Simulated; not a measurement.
Values are calculated unless marked as measured or tabulated.
Species: Sc2+. Configuration: [Ar] 3d1. Level of theory: scalar-relativistic Kohn-Sham, LDA (Slater exchange, Perdew-Wang correlation), spin-unpolarised, spherical densities, finite nucleus; Fermi nuclear charge, rms radius 3.5459 fm (a radial shooting solver on a logarithmic mesh with Libxc functionals).

Local quantities along the radius. ELF = 1/(1 + alpha^2) is the electron localisation function; alpha = (tau - tau_W)/tau_unif compares the Pauli kinetic energy density with that of the uniform gas; 4 pi r^2 rho is in e/bohr; r v_xc is r times the local exchange-correlation potential (hartree bohr); -r V(r) is the screened charge that the Kohn-Sham potential presents (atomic units). tau is taken from the large components.

r (bohr),ELF,alpha,4 pi r^2 rho,r v_xc,-r V(r)
0.003055,1.000,0.01401,0.6806,-0.05456,20.79
0.003444,1.000,0.01419,0.8488,-0.06112,20.77
0.003914,1.000,0.01446,1.072,-0.06895,20.73
0.004413,1.000,0.01478,1.330,-0.07713,20.70
0.005016,1.000,0.01521,1.671,-0.08685,20.66
0.005656,1.000,0.01570,2.062,-0.09696,20.61
0.006428,1.000,0.01633,2.571,-0.1089,20.56
0.007247,1.000,0.01706,3.149,-0.1213,20.50
0.008237,1.000,0.01800,3.890,-0.1358,20.44
0.009287,1.000,0.01907,4.719,-0.1508,20.36
0.01056,1.000,0.02047,5.763,-0.1683,20.28
0.0119,1.000,0.02209,6.906,-0.1860,20.18
0.01353,0.999,0.02423,8.309,-0.2065,20.07
0.01525,0.999,0.02675,9.801,-0.2272,19.95
0.01733,0.999,0.03015,11.57,-0.2506,19.81
0.01954,0.999,0.03426,13.38,-0.2739,19.67
0.02221,0.998,0.03998,15.42,-0.2998,19.49
0.02504,0.998,0.04710,17.38,-0.3248,19.31
0.02846,0.997,0.05741,19.44,-0.3520,19.09
0.03209,0.995,0.07078,21.22,-0.3775,18.86
0.03648,0.992,0.09103,22.85,-0.4040,18.60
0.04113,0.986,0.1186,23.99,-0.4277,18.32
0.04674,0.974,0.1624,24.68,-0.4510,18.01
0.0527,0.952,0.2248,24.76,-0.4703,17.68
0.0599,0.903,0.3275,24.21,-0.4878,17.30
0.06753,0.815,0.4758,23.19,-0.5011,16.92
0.07676,0.664,0.7118,21.74,-0.5126,16.48
0.08654,0.493,1.014,20.30,-0.5223,16.04
0.09836,0.345,1.377,19.02,-0.5344,15.54
0.1109,0.274,1.629,18.39,-0.5508,15.04
0.126,0.269,1.650,18.56,-0.5776,14.47
0.1421,0.329,1.429,19.59,-0.6128,13.92
0.1615,0.457,1.091,21.43,-0.6598,13.30
0.1821,0.602,0.8135,23.46,-0.7086,12.70
0.207,0.729,0.6096,25.34,-0.7597,12.04
0.2334,0.803,0.4948,26.22,-0.8010,11.41
0.2652,0.842,0.4334,25.71,-0.8325,10.73
0.2991,0.847,0.4250,23.72,-0.8458,10.10
0.3399,0.812,0.4819,20.21,-0.8403,9.433
0.3832,0.703,0.6504,16.23,-0.8169,8.817
0.4356,0.454,1.097,12.11,-0.7782,8.167
0.4911,0.215,1.912,9.118,-0.7419,7.566
0.5582,0.120,2.707,7.343,-0.7252,6.943
0.6293,0.155,2.339,7.010,-0.7466,6.388
0.7153,0.356,1.345,7.620,-0.8033,5.824
0.8064,0.632,0.7623,8.448,-0.8673,5.315
0.9166,0.797,0.5041,8.941,-0.9255,4.797
1.033,0.847,0.4244,8.684,-0.9585,4.347
1.175,0.849,0.4210,7.624,-0.9647,3.921
1.324,0.818,0.4718,6.137,-0.9426,3.581
1.505,0.740,0.5934,4.403,-0.8919,3.282
1.697,0.604,0.8101,2.938,-0.8236,3.057
1.929,0.390,1.250,1.732,-0.7356,2.862
2.175,0.192,2.054,0.9696,-0.6458,2.714
2.472,0.066,3.747,0.4823,-0.5500,2.584
2.787,0.022,6.739,0.2366,-0.4659,2.482
3.167,0.007,12.23,0.1060,-0.3859,2.393
3.571,0.002,20.24,0.04831,-0.3203,2.324
4.059,0.001,33.54,0.01983,-0.2585,2.260
4.576,0.000,55.29,0.007927,-0.2059,2.206
5.201,0.000,102.8,0.002618,-0.1549,2.155
5.864,0.000,206.6,0.0007909,-0.1126,2.113

On this mesh the ELF has minima near r = 0.13, 0.56 bohr, which separate the shells, and maxima near 0.30 (0.85), 1.2 (0.85).

Self-consistent cycle (total energy in hartree, residual of the potential): 1: -760.442216, 4e+00; 2: -761.240326, 2e+00; 3: -761.578624, 2e-01; 4: -761.580844, 1e-01; 5: -761.582849, 4e-03; 6: -761.582855, 2e-03; 7: -761.582856, 7e-05; 8: -761.582855, 6e-06; 9: -761.582855, 2e-06; 10: -761.582855, 1e-06; 11: -761.582855, 4e-07; 12: -761.582855, 9e-08; 13: -761.582855, 9e-11.

Time and hardware: the run behind this needed 0.09 s (wall time) on one thread (processor not recorded).
